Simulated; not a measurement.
Values are calculated unless marked as measured or tabulated.
The radon ion Rn3+, 83 electrons, occupied as [Hg] 6p2 7p1 (not the ground configuration). Code: a radial shooting solver on a logarithmic mesh with Libxc functionals. Model: scalar-relativistic Kohn-Sham, TASK exchange with Perdew-Wang LDA correlation, spin-polarised, spherical densities, finite nucleus; open shells are filled with parallel spins first (spin-orbit coupling, left out, can overturn this in heavy ions); meta-GGA in the generalised Kohn-Sham scheme; Fermi nuclear charge, rms radius 5.6915 fm.

Radial electron density D(r) = 4 pi r^2 rho(r):

r (bohr)  D(r) (e/bohr)  spin D(r)
0.003403          69.28  -0.000663
0.004686          91.20  -0.000369
0.006453          110.7   0.000840
0.008887          121.2    0.00408
0.01224           118.6     0.0111
0.01685           109.1     0.0235
0.02321           112.0     0.0390
0.03196           139.2     0.0461
0.04402           164.8     0.0270
0.06062           150.6   -0.00625
0.08348           130.1     0.0140
0.115             152.1     0.0768
0.1583            140.1     0.0264
0.218             93.09     0.0252
0.3002            106.3      0.148
0.4135            87.19   -0.00357
0.5694            41.19      0.235
0.7841            30.10      0.267
1.08              18.76    -0.0767
1.487             8.014      0.966
2.048             3.237       1.45
2.82             0.7848      0.555
3.884            0.3578      0.348
5.348            0.2716      0.272
7.365           0.03611     0.0361
10.14         0.0006725   0.000672

D(r) has 5 maxima, at r = 0.00970, 0.0466, 0.130, 0.325, 4.34 bohr, and minima at 0.0192, 0.0828, 0.232, 3.64 bohr, inside which lie 1.86, 10.97, 30.09, 82.12 electrons.

Time and hardware: the calculation behind this needed 0.28 s of wall time on one thread (processor not recorded).
